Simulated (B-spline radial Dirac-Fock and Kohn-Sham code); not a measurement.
Subshell cross sections of Hs⁷⁺, photon energy 3440 eV

System: hassium as Hs⁷⁺ in the configuration 1s2 2s2 2p6 3s2 3p6 3d10 4s2 4p6 4d10 4f14 5s2 5p6 5d10 5f14 6s2 6p6 6d1 (predicted ground configuration).

Model: the independent-particle Dirac-Slater model, thresholds from Dirac-Fock. Program: a radial atomic solver. The asymmetry parameter β is from the dipole term alone. Kinetic energies are from the vacuum level. Open shells are spread statistically over j, without multiplet splitting.

The last column is dσ/dΩ = σ/(4π) · [1 + β P₂(cos θ)] at θ = 90° from the polarisation vector of linearly polarised light.

| subshell | electrons | binding (eV) | kinetic (eV) | σ (kb) | β | dσ/dΩ (kb/sr) |
| --- | --- | --- | --- | --- | --- | --- |
| N1 (4s) | 2 | 2732.1 | 707.9 | 9.50 | 0.91 | 0.412 |
| N2 (4p1/2) | 2 | 2497.7 | 942.3 | 8.11 | 0.83 | 0.378 |
| N3 (4p3/2) | 4 | 1902.8 | 1537.2 | 43.9 | 1.04 | 1.67 |
| N4 (4d3/2) | 4 | 1540.7 | 1899.3 | 60.3 | 0.93 | 2.57 |
| N5 (4d5/2) | 6 | 1440.7 | 1999.3 | 86.0 | 1.25 | 2.58 |
| N6 (4f5/2) | 6 | 963.7 | 2476.3 | 66.0 | 1.06 | 2.47 |
| N7 (4f7/2) | 8 | 935.5 | 2504.5 | 81.5 | 1.06 | 3.05 |
| O1 (5s) | 2 | 761.3 | 2678.7 | 3.55 | 1.17 | 0.117 |
| O2 (5p1/2) | 2 | 658.2 | 2781.8 | 3.34 | 1.43 | 0.0755 |
| O3 (5p3/2) | 4 | 496.1 | 2943.9 | 12.9 | 1.33 | 0.345 |
| O4 (5d3/2) | 4 | 344.7 | 3095.3 | 14.2 | 1.20 | 0.451 |
| O5 (5d5/2) | 6 | 320.9 | 3119.1 | 19.6 | 1.42 | 0.452 |
| O6 (5f5/2) | 6 | 143.0 | 3297.0 | 9.98 | 1.15 | 0.337 |
| O7 (5f7/2) | 8 | 138.6 | 3301.4 | 12.2 | 1.13 | 0.421 |
| P1 (6s) | 2 | 205.8 | 3234.2 | 0.909 | 1.24 | 0.0274 |
| P2 (6p1/2) | 2 | 167.6 | 3272.4 | 0.791 | 1.51 | 0.0154 |
| P3 (6p3/2) | 4 | 133.0 | 3307.0 | 2.63 | 1.38 | 0.0651 |
| P4 (6d3/2) | 0.4 | 90.81 | 3349.2 | 0.214 | 1.24 | 0.00645 |
| P5 (6d5/2) | 0.6 | 87.95 | 3352.1 | 0.294 | 1.45 | 0.00650 |

Branching ratios of the spin-orbit partners (statistical value in brackets): 4p 5.42 (2.00), 4d 1.43 (1.50), 4f 1.23 (1.33), 5p 3.87 (2.00), 5d 1.39 (1.50), 5f 1.22 (1.33), 6p 3.33 (2.00), 6d 1.37 (1.50).

Run: 8.3 s of CPU time on 1 thread of Neoverse-V1 (shared host), peak memory 0.44 GiB.

Values without a named source are computed, but for edge energies of neutral atoms, which are taken from tables.
